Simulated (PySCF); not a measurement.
Below is a simulated gas-phase C 1s photoelectron spectrum of Ga(OCMe2)F3, `CC(C)=[O]->[Ga]([F])([F])[F]`.

Every computed line was given a Gaussian of 0.5 eV full width at half maximum and an area set by the number of equivalent atoms; the highest printed point is 100. Method used: delta-SCF UKS SCAN, pcX-2 on the ionised atom, pcseg-1 elsewhere, spin-free X2C in PySCF 2.14.0.

| binding energy (eV) | intensity |
| --- | --- |
| 291.7 | 0 |
| 291.8 | 1 |
| 291.9 | 4 |
| 292.0 | 11 |
| 292.1 | 27 |
| 292.2 | 52 |
| 292.3 | 81 |
| 292.4 | 100 |
| 292.5 | 99 |
| 292.6 | 79 |
| 292.7 | 50 |
| 292.8 | 25 |
| 292.9 | 10 |
| 293.0 | 3 |
| 293.1 | 1 |
| 293.2 | 0 |
| 293.3 | 0 |
| 293.4 | 0 |
| 293.5 | 0 |
| 293.6 | 0 |
| 293.7 | 0 |
| 293.8 | 0 |
| 293.9 | 0 |
| 294.0 | 0 |
| 294.1 | 0 |
| 294.2 | 0 |
| 294.3 | 0 |
| 294.4 | 0 |
| 294.5 | 0 |
| 294.6 | 0 |
| 294.7 | 1 |
| 294.8 | 3 |
| 294.9 | 8 |
| 295.0 | 18 |
| 295.1 | 32 |
| 295.2 | 45 |
| 295.3 | 51 |
| 295.4 | 46 |
| 295.5 | 34 |
| 295.6 | 20 |
| 295.7 | 9 |
| 295.8 | 3 |
| 295.9 | 1 |
| 296.0 | 0 |

Problem. Count the maxima, the lines and the sites behind this envelope.

Solution. The curve has 2 maxima (at 292.4 and 295.3 eV). Under it lie 2 lines from 2 inequivalent carbon sites.

Problem. Decompose the envelope and assign each component. Bonds: Ga1–O2, Ga1–F12, Ga1–F13, Ga1–F14, O2–C3, C3–C4, C3–C5. Hydrogens: H6, H7, H8 on C4; H9, H10, H11 on C5.

Solution. 
```tsv
position (eV)	relative area	line	atoms	environment
292.45	2	C 1s	C4/C5	carbon bonded to C and 3 H
295.31	1	C 1s	C3	carbon bonded to 2 C and O
```

Lowest listed C 1s: C4/C5, bonded to C and 3 H. Highest, 2.86 eV above it: C3, bonded to O and 2 C.

No satellites, vibrations or lifetime broadening are included. Topologically equivalent atoms share the value of their first member; where this conformer doesn't relate them by symmetry, their own values could differ. Spin contamination (⟨S²⟩ against 0.75 for a pure doublet) is marked for C 1s of C3 (0.89), which makes this value less certain. One conformer (not necessarily the lowest) at the PBE0-D3(BJ)/def2-SVP geometry, without solvent, vibrations or thermal averaging.

Timing: the PySCF run behind this (14 atoms in its input) needed 49 s (wall time) on one thread of Arm Neoverse V1, with a peak memory of 0.71 GiB. The host was shared, so the time is rough.
